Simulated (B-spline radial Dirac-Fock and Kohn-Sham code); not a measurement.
Cm⁴⁺: photoemission with 6000 eV photons

System: curium as Cm⁴⁺ in the configuration [Rn] 5f6.

The run's input, task.json:

```json
{"items": [{
  "Z": 96,
  "q": 4,
  "cfg": [[1, 0, 2], [2, 0, 2], [2, 1, 6], [3, 0, 2], [3, 1, 6], [3, 2, 10], [4, 0, 2], [4, 1, 6], [4, 2, 10], [4, 3, 14], [5, 0, 2], [5, 1, 6], [5, 2, 10], [5, 3, 6], [6, 0, 2], [6, 1, 6]],
  "A": 247,
  "rrms": 5.8153,
  "do": ["binding", "quiet", "photo", "scan"],
  "hv": [21.22, 34.9, 40.81, 80.8, 562.0, 600, 1000, 1110.0, 1400.0, 5414.7, 6000, 7050.0, 22162.9, 35100.0, 50100.0, 80000]
}]}
```

Run with: `python xray_run.py task.json out`

Calculated with a radial finite-basis atomic code, using independent-particle photoionisation in a Dirac-Hartree-Slater potential with a Latter tail, all multipoles, thresholds from Dirac-Fock ΔSCF. The asymmetry parameter β is from the dipole term alone. Kinetic energies are from the vacuum level. Open shells are spread statistically over j, without multiplet splitting.

```
subshell  electrons  binding (eV)  kinetic (eV)  σ (kb)     β
   3p3/2          4        4900.0        1100.0    44.9  1.18
   3d3/2          4        4280.2        1719.8    61.7  1.01
   3d5/2          6        4065.2        1934.8       ?     ?
      4s          2        1744.6        4255.4    4.17  1.73
   4p1/2          2        1562.0        4438.0    5.48  1.67
   4p3/2          4        1266.5        4733.5    12.3  1.67
   4d3/2          4         977.3        5022.7    11.7  1.41
   4d5/2          6         923.8        5076.2    15.5  1.35
   4f5/2          6         541.3        5458.7    4.31  1.01
   4f7/2          8         527.3        5472.7    5.24  0.97
      5s          2         442.1        5557.9    1.21  1.75
   5p1/2          2         366.8        5633.2    1.46  1.72
   5p3/2          4         294.2        5705.8    3.08  1.72
   5d3/2          4         180.9        5819.1    2.37  1.45
   5d5/2          6         169.9        5830.1    3.09  1.37
   5f5/2       2.57         52.16        5947.8   0.227  1.01
   5f7/2       3.43         50.71        5949.3   0.273  0.97
      6s          2         104.3        5895.7   0.267  1.75
   6p1/2          2         78.95        5921.0   0.282  1.73
   6p3/2          4         65.26        5934.7   0.557  1.73
```

**Question.** What are σ and β for 3d5/2?

**Answer.** σ = 81.9 kb, the largest of all subshells and 31 % of the total, and β = 1.14.
